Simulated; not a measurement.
The numbers below are computed, except where a source is named.
Sc2+, 19 electrons, occupied as [Ar] 3d1.

Code: a radial shooting solver on a logarithmic mesh with Libxc functionals. Model: scalar-relativistic Kohn-Sham, SCAN, spin-polarised, spherical densities, finite nucleus; open shells are filled with parallel spins first; meta-GGA in the generalised Kohn-Sham scheme; Fermi nuclear charge, rms radius 3.5459 fm.

Energy parts (hartree):
part                       energy
total                  -763.64063
kinetic                 769.50060
electron-nucleus      -1803.08532
Hartree                 308.81936
exchange-correlation    -38.87527

Orbitals (lengths in bohr, moments of r in powers of bohr; r(90%) holds 90 % of the orbital's charge):
orbital  occ.  eigenvalue (hartree)      <r^4>  r(90%)
1s down     1             -162.8770  0.0001331   0.130
1s up       1             -162.8764  0.0001331   0.130
2s up       1             -18.26761    0.03412   0.532
2s down     1             -18.25518    0.03403   0.532
2p up       3             -15.01479    0.02824   0.506
2p down     3             -15.00554    0.02813   0.505
3s up       1              -2.67945      2.842    1.61
3s down     1              -2.63504      2.857    1.61
3p up       3              -1.85298      4.340    1.79
3p down     3              -1.80908      4.320    1.78
3d up       1              -0.65606      21.46    2.64

The highest occupied level is 3d up at -17.852 eV. Summed over all electrons, <r^2> = 16.25 bohr^2, which gives a Langevin (diamagnetic) susceptibility term of -12.9 x 10^-6 cm^3/mol.

Empty levels of this run are not shown, since the potential may be unsettled where no density lies.

Run time: the run behind this took 0.13 s of wall time on one thread (processor not recorded).
